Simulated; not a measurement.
Program: an electronic-structure code.

Input file:

```yaml
crystal:
  periodic: [false, false, false]
  atoms:
    - { symbol: Si, position_ang: [-0.055059, -0.078241, -0.412073] }
    - { symbol: H, position_ang: [-0.426815, -0.379719, 0.960272] }
    - { symbol: Si, position_ang: [2.188369, 0.017793, -0.67195] }
    - { symbol: H, position_ang: [2.782509, -1.247785, -0.305212] }
    - { symbol: H, position_ang: [2.548565, 0.296557, -2.043071] }
    - { symbol: H, position_ang: [2.771162, 1.040921, 0.16524] }
    - { symbol: O, position_ang: [-0.704505, 1.463951, -0.874074] }
    - { symbol: C, position_ang: [-2.159162, 1.457845, -0.725121] }
    - { symbol: H, position_ang: [-2.497109, 1.284715, 0.322733] }
    - { symbol: H, position_ang: [-2.528875, 2.456939, -1.033483] }
    - { symbol: H, position_ang: [-2.66794, 0.700473, -1.365173] }
    - { symbol: H, position_ang: [-0.64704, -1.126547, -1.226388] }
basis:
  gaussian: { orbitals: STO-3G }
hamiltonian:
  xc: b3lyp
md:
  timestep: 0.5
  n_steps: 25
  ensemble: nve
  temperature: 700.0
  initial_velocities: maxwell_boltzmann
  seed: 940630
  friction: 0.01
  masses: [{ species: H, mass: 2.014 }]
```

Run as:

```bash
$ dft run input.yaml --threads 1 --pin off --max-ram 2048MiB --backend cpu --events-out ev --progress --plain --runs-dir out
```

**Question.** What does the program answer?

**Answer.** The input was rejected before any iteration.

```
Error: invalid value for `md.friction`: only applies to ensemble: nvt_langevin or npt_langevin — drop it or switch ensemble
```

The B3LYP/STO-3G dynamics run behind this (12 atoms in its input) lasted 0.02 s of wall time on one thread of AMD EPYC 9R45 (Zen 5). The host was shared, so the time is rough. The program was a development build.
